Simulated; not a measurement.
Compare A (`Cl[SiH]1BCN1`) with its isomer B (`Cl[SiH2]B1CN1`).

Isolated molecules relaxed with PBE0-D4/def2-TZVP; ΔE leaves out vibrations. CCSD(T)/CBS is the MP2 limit (def2-TZVPP, def2-QZVPP) plus CCSD(T) − MP2 in def2-TZVPP, frozen cores. DFT in def2-TZVPP. B3LYP here is the variant with VWN-RPA as its local correlation; programs differ in this. Each species was taken in one conformer, which may not be the lowest.

A:

```xyz
10

Cl    0.9629   -1.6966    2.1493
Si   -0.2285   -0.2489    1.2510
B     0.7618    1.0395    0.0568
C     0.0698    0.2551   -1.1276
N    -0.7975   -0.6209   -0.3208
H    -1.2643    0.0293    2.2779
H     1.5206    1.9542    0.0162
H    -0.4835    0.9149   -1.8130
H     0.8100   -0.2813   -1.7438
H    -1.3512   -1.3453   -0.7459
```

B:

Z-matrix (Å, degrees):
```
Si
B 1 1.984
Cl 1 2.066 2 108.7
H 1 1.484 2 113.6 3 -119.1
H 1 1.485 2 110.8 3 118.2
N 2 1.343 1 146.6 3 133.6
C 2 1.572 1 154.0 3 -47.4
H 6 1.003 2 156.0 1 -0.3
H 7 1.089 2 120.8 1 78.9
H 7 1.089 2 121.2 1 -77.9
```

(1) Which isomer does CCSD(T)/CBS put lower? Give the gap. (Estimate.)

(2) Give E(B) − E(A) in kcal/mol with ωB97M-V, PBE-D4, B3LYP, r2SCAN-D4, CCSD(T)/def2-TZVPP, MP2/def2-TZVPP, PBE0-D4. (Estimate.)

Largest T1 diagnostic: 0.013.

## Answers

(1) The calculation gave: A, by 1.2 kcal/mol.

(2) The calculation gave: ωB97M-V 0.7, PBE-D4 -1.8, B3LYP -1.7, r2SCAN-D4 -0.6, CCSD(T)/def2-TZVPP 0.4, MP2/def2-TZVPP 0.4, PBE0-D4 0.0. The order is the other way round with PBE-D4, B3LYP, r2SCAN-D4.

The D4 term adds +1.3 kcal/mol with B3LYP and +0.6 kcal/mol with PBE0; it sums over pairs of atoms, weighted by their polarisabilities, and B3LYP, whose exchange is more repulsive, gets the larger term. In def2-TZVPP, CCSD(T) changes the Hartree–Fock value by −2.6 kcal/mol (the triples alone add −0.6 kcal/mol) and MP2 changes it by −2.6 kcal/mol.

Wall-clock times of runs on species here (10 atoms): PBE-D4/def2-TZVPP single point (2 runs), 2.5 s each; r2SCAN-D4/def2-TZVPP single point (2 runs), 4.6 s each; B97M-V/def2-TZVPP single point, 11 s; MP2/def2-QZVPP single point (2 runs), 18 to 20 s each; PBE0-D4/def2-TZVP relaxation (2 runs), 24 to 34 s each; PBE0-D4/def2-TZVP vibrational analysis, 2.3 min. They ran on 4 threads of Arm Neoverse V1 or Arm Neoverse V2 (where recorded). Some hosts were shared with other jobs. The program was a development build.
